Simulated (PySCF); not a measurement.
Level of theory: PBE-D3(BJ)/def2-TZVP // B3LYP-D3(BJ)/def2-SVP (PySCF 2.14.0). Isolated molecules, 0 K electronic values unless said otherwise. One relaxed conformer stands for a flexible species; it need not be the lowest. Excitations are Tamm–Dancoff values on a coarser integration grid. The basis has no diffuse functions, so Rydberg states are missing or too high.

Reference species: [B(Cl)3(NH3)] (neutral, multiplicity 1).

```yaml
LUMO: -1.14 eV
S1 excitation (TDA): 5.52 eV
S1 oscillator strength: 0.000
T1 excitation (TDA): 5.50 eV
```

After one change: the LUMO rises by 0.69 eV; the S1 excitation (TDA) rises by 0.70 eV; the S1 oscillator strength hardly moves; the T1 excitation (TDA) increases by 0.68 eV.

### Question
Name the change that produced these shifts. The new species is one of these.
(A) [B(Cl)3(H2O)]
(B) [B(Cl)3(CH3OH)]
(C) [B(Cl)3(O(CH3)2)]
(D) [B(Cl)3(pyridine)]

### Answer
C, [B(Cl)3(O(CH3)2)]
